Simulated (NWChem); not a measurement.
AlH2SF3; SMILES of its parts S.[F][Al]([F])[F]

```xyz
7

Al     0.0002    -0.6922    -0.0095
F      1.4295    -1.0273     0.7639
F     -1.4323    -1.0010     0.7692
F     -0.0031    -0.7753    -1.6706
S      0.0143     1.7838     0.1719
H      0.9503     1.9611    -0.7889
H     -1.0094     1.9670    -0.6937
```
Atoms are numbered in this order, from 1.

This is a stationary point of PBE0/def2-SVP (NWChem), point group C1. 

Q: Is it a minimum? If not, what does it relax to?

A: No. It has an imaginary frequency of 58i cm⁻¹. Following that mode (on a finer grid) lowers the energy by 0.4 kcal/mol and ends, with real frequencies alone, at point group Cs:
```xyz
7

Al    -0.0983    -0.6329    -0.0441
F      1.4921    -0.7345     0.4346
F     -1.2694    -1.1208     1.0228
F     -0.4069    -0.7839    -1.6723
S     -0.2237     1.8519     0.0106
H      1.1219     1.9453     0.1231
H     -0.1984     1.9109    -1.3414
```
